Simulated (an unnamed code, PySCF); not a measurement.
Molecule: C4H4N, net charge 0, doublet state. It need not be the lowest isomer of its formula. SMILES: [C](=C)CC#N
Structure (B3LYP-D3(BJ)/def2-TZVP (unnamed code) minimum search):
```
C
C 1 1.3021
H 2 1.0845 1 122.09
H 2 1.0917 3 116.69 1 -180.00
C 1 1.4798 2 139.30 3 180.00
H 5 1.0939 1 110.46 2 -121.15
H 5 1.0939 6 106.61 1 120.05
C 5 1.4660 6 108.73 7 117.06
N 8 1.1497 6 151.63 5 -175.33
```
Charge 0, spin multiplicity 2.

Wanted: atomisation energy (electronic, to ground-state atoms), in kJ/mol. Correlated levels leave the core frozen unless marked. Open shells are spin-unrestricted. No spin-orbit coupling. Non-relativistic. The coupled-cluster limit lacks core correlation, which all-electron functionals hold. Basis-set limits of correlation are two-point, X^-3; Hartree-Fock from the larger set. The bracket is a focal-point correction in the basis named.

The UHF reference is spin-contaminated (<S^2> 0.17 over the pure value in the largest basis). 

```
level                                                     program  atomisation energy (kJ/mol)
-------------------------------------------------  --------------  ---------------------------
PBE/def2-TZVPD                                            unnamed                       4085.9
r2SCAN-D3(BJ)/def2-TZVPD                          unnamed + dftd3                       3953.1
B3LYP-D3(BJ)/def2-TZVPD                           unnamed + dftd3                       3955.1
PBE0/def2-SVP                                             unnamed                            …
PBE0/def2-TZVP                                            unnamed                            …
TPSSh-D4/def2-TZVPD                                 PySCF + dftd4                       3946.2
r2SCAN0-D4/def2-TZVPD                             unnamed + dftd4                       3867.9
HSE06/def2-TZVPD                                          unnamed                       3978.8
LC-wPBE-D4/def2-TZVPD                             unnamed + dftd4                            …
CCSD/cc-pVTZ                                              unnamed                       3729.6
RI-MP2/CBS(cc-pVTZ,cc-pVQZ)+[CCSD(T)-MP2]/cc-pVTZ         unnamed                            …
```

### Question
What belongs in the gaps?

### Answer

- PBE0/def2-SVP, atomisation energy (kJ/mol): 4013.4
- PBE0/def2-TZVP, atomisation energy (kJ/mol): 3973.3
- LC-wPBE-D4/def2-TZVPD, atomisation energy (kJ/mol): 3962.0
- RI-MP2/CBS(cc-pVTZ,cc-pVQZ)+[CCSD(T)-MP2]/cc-pVTZ, atomisation energy (kJ/mol): 3916.6
